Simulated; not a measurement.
All-electron atom: Pt V in [Xe] 4f14 5d6 (the NIST ground configuration).

Calculated with a radial shooting solver on a logarithmic mesh with Libxc functionals: scalar-relativistic Kohn-Sham, BLYP, spin-polarised, spherical densities, finite nucleus; open shells are filled with parallel spins first (spin-orbit coupling, left out, can overturn this in heavy ions); Fermi nuclear charge, rms radius 5.427 fm.

Energy parts (eV):
total: -500876.31
kinetic: 558360.37
electron-nucleus: -1240640.41
Hartree: 191024.08
exchange-correlation: -9620.36

Orbitals (lengths in bohr, moments of r in powers of bohr; <r^-3> diverges for s and p1/2; r(90%) holds 90 % of the orbital's charge):
| orbital | occ. | eigenvalue (eV) | <r^2> | <r^-3> | r(90%) |
|---|---|---|---|---|---|
| 1s down | 1 | -78455.74 | 0.0004062 | - | 0.0313 |
| 1s up | 1 | -78455.74 | 0.0004062 | - | 0.0313 |
| 2s up | 1 | -13826.38 | 0.006203 | - | 0.112 |
| 2s down | 1 | -13826.05 | 0.006203 | - | 0.112 |
| 2p up | 3 | -11993.79 | 0.005201 | 24240 | 0.106 |
| 2p down | 3 | -11993.52 | 0.005201 | 24240 | 0.106 |
| 3s up | 1 | -3286.783 | 0.04005 | - | 0.274 |
| 3s down | 1 | -3286.662 | 0.04005 | - | 0.274 |
| 3p up | 3 | -2752.861 | 0.04106 | 5517 | 0.281 |
| 3p down | 3 | -2752.726 | 0.04105 | 5517 | 0.281 |
| 3d up | 5 | -2172.754 | 0.03401 | 690.4 | 0.264 |
| 3d down | 5 | -2172.521 | 0.03401 | 690.4 | 0.264 |
| 4s up | 1 | -746.2945 | 0.1945 | - | 0.595 |
| 4s down | 1 | -745.9709 | 0.1945 | - | 0.595 |
| 4p up | 3 | -571.1054 | 0.2220 | 1319 | 0.641 |
| 4p down | 3 | -570.8020 | 0.2219 | 1319 | 0.641 |
| 4d up | 5 | -358.0907 | 0.2535 | 143.7 | 0.699 |
| 4d down | 5 | -357.7389 | 0.2532 | 143.7 | 0.699 |
| 5s up | 1 | -153.2606 | 1.006 | - | 1.35 |
| 5s down | 1 | -151.0297 | 0.9968 | - | 1.35 |
| 4f up | 7 | -121.4031 | 0.3243 | 27.14 | 0.833 |
| 4f down | 7 | -120.8846 | 0.3210 | 27.25 | 0.828 |
| 5p up | 3 | -106.9556 | 1.328 | 222.6 | 1.57 |
| 5p down | 3 | -104.2423 | 1.319 | 226.7 | 1.56 |
| 5d up | 5 | -53.8071 | 2.338 | 15.38 | 2.13 |
| 5d down | 1 | -50.8757 | 2.397 | 15.30 | 2.17 |

The highest occupied level is 5d down at -50.876 eV. The density falls to 0.001 e/bohr^3 at r = 3.14 bohr. The electron density at the nucleus is 2.117e+06 e/bohr^3 (large components only).

Run time: the run behind this took 0.36 s on one thread (processor not recorded).
